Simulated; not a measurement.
Results of a calculation; reference values are marked as such.
Ra+, configuration [Rn] 7s1 (the NIST ground configuration). Code: a radial shooting solver on a logarithmic mesh with Libxc functionals. Model: scalar-relativistic Kohn-Sham, Wu-Cohen GGA, spin-unpolarised, spherical densities, finite nucleus; Fermi nuclear charge, rms radius 5.7211 fm.

Local quantities along the radius. ELF = 1/(1 + alpha^2) is the electron localisation function; alpha = (tau - tau_W)/tau_unif compares the Pauli kinetic energy density with that of the uniform gas; -r V(r) is the screened charge that the Kohn-Sham potential presents (atomic units); r v_xc is r times the local exchange-correlation potential (hartree bohr). tau is taken from the large components.

r (bohr)	ELF	alpha	-r V(r)	r v_xc
0.0006727	1.000	0.01921	87.64	-0.1189
0.0009338	1.000	0.02115	87.48	-0.1426
0.001296	0.999	0.02415	87.26	-0.1713
0.001799	0.999	0.02893	86.94	-0.2068
0.002498	0.999	0.03691	86.51	-0.2504
0.003468	0.997	0.05111	85.93	-0.3020
0.004852	0.994	0.07973	85.11	-0.3610
0.006736	0.980	0.1412	84.03	-0.4194
0.009351	0.921	0.2919	82.61	-0.4711
0.01298	0.690	0.6706	80.76	-0.5109
0.01802	0.375	1.291	78.36	-0.5454
0.02522	0.398	1.230	75.22	-0.6163
0.035	0.669	0.7038	71.43	-0.7731
0.04859	0.724	0.6175	66.74	-0.8825
0.06746	0.438	1.132	61.12	-0.9042
0.09364	0.427	1.159	54.63	-1.000
0.13	0.705	0.6476	47.43	-1.219
0.1819	0.441	1.127	39.45	-1.177
0.2525	0.423	1.169	31.51	-1.265
0.3505	0.718	0.6269	23.93	-1.499
0.4866	0.420	1.174	17.45	-1.312
0.6755	0.468	1.065	12.35	-1.268
0.9377	0.627	0.7719	8.373	-1.285
1.312	0.362	1.328	5.432	-1.108
1.822	0.625	0.7746	3.644	-1.080
2.529	0.590	0.8340	2.554	-0.9477
3.51	0.164	2.261	1.884	-0.6776
4.873	0.336	1.405	1.610	-0.5594
6.765	0.896	0.3410	1.405	-0.3985
9.466	0.992	0.08745	1.231	-0.2312

On this mesh the ELF has minima near r = 0.021, 0.080, 0.21, 0.58, 1.3, 4.2 bohr, which separate the shells, and maxima near 0.041 (0.74), 0.13 (0.70), 0.35 (0.72), 0.80 (0.65), 2.1 (0.70).

Self-consistent cycle (total energy in hartree, residual of the potential): 1: -24954.03480, 1e+01; 2: -24960.60222, 7e+00; 3: -24961.46293, 9e-01; 4: -24961.22499, 1e-01; 5: -24961.23367, 6e-02; 6: -24961.23923, 2e-02; 7: -24961.23935, 2e-03; 8: -24961.23935, 4e-04; 9: -24961.23935, 3e-05; 10: -24961.23935, 2e-05; 11: -24961.23935, 2e-06; 12: -24961.23935, 2e-07; 13: -24961.23935, 4e-08; 14: -24961.23935, 1e-08.

Run time: the calculation behind this took 0.27 s of wall time on one thread (processor not recorded).
